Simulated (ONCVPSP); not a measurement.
**Plane-wave convergence, ONCV potential for Be**

beryllium (Be), optimised norm-conserving Vanderbilt (ONCV), made with ONCVPSP 4.0.1 (PBE, scalar-relativistic). Core none, reference 1s2 2s1.5 (charge +0.5). Waves: 1s+2s: rc 0.90 bohr, ncon 5, nbas 9, qcut 10.8 1/bohr, 3 projectors, debl 3.1 Ha; p scattering state at 0.04 Ha: rc 0.90 bohr, ncon 3, nbas 8, qcut 8.1 1/bohr, 3 projectors, debl 2.7 Ha; d scattering state at 0.23 Ha: rc 0.90 bohr, ncon 4, nbas 7, qcut 9.2 1/bohr, 2 projectors, debl 2.1 Ha. Local part: polynomial inside 0.55 bohr (lpopt 1, dvloc0 3 Ha). Core correction: none.

For each optimised wave give the share of its norm inside rc, the residual kinetic energy above qcut (Ha) and the cutoffs (Ha) for errors of 10, 1, 0.1 and 0.01 mHa per electron.

| wave | norm inside rc | residual KE | 10 mHa | 1 mHa | 0.1 mHa | 0.01 mHa |
| --- | --- | --- | --- | --- | --- | --- |
| 1s | 0.949 | 2.0e-03 | 48.8 | 85.7 | 259.6 | 299.2 |
| 2s | 0.031 | 3.7e-04 | 35.2 | 51.8 | 91.8 | 271.6 |
| s projector 3 | 0.042 | 9.2e-04 | 40.7 | 57.5 | 99.2 | 261.8 |
| p projector 1 | 0.019 | 2.4e-05 | 5.9 | 15.9 | 26.1 | 63.2 |
| p projector 2 | 0.079 | 4.6e-04 | 17.8 | 29.2 | 41.0 | 136.1 |
| p projector 3 | 0.056 | 1.4e-03 | 22.0 | 34.3 | 47.2 | 130.9 |
| d projector 1 | 0.001 | 2.8e-07 | 1.9 | 3.9 | 10.1 | 21.0 |
| d projector 2 | 0.019 | 8.4e-06 | 7.5 | 16.4 | 27.4 | 41.0 |

The occupied waves need 86 Ha and 260 Ha for 1 and 0.1 mHa. Rows with under 1 % of the norm inside rc give no meaningful cutoff. Note: ghosts flagged at negative energy: p at -16976.7 eV; no localised positive-energy state flagged. A true bound ghost makes a file unfit for plane-wave use. Its largest configuration-test error is +1736 meV.

Timing: the ONCVPSP run behind this took 3.3 s of wall time on one thread (processor not recorded).
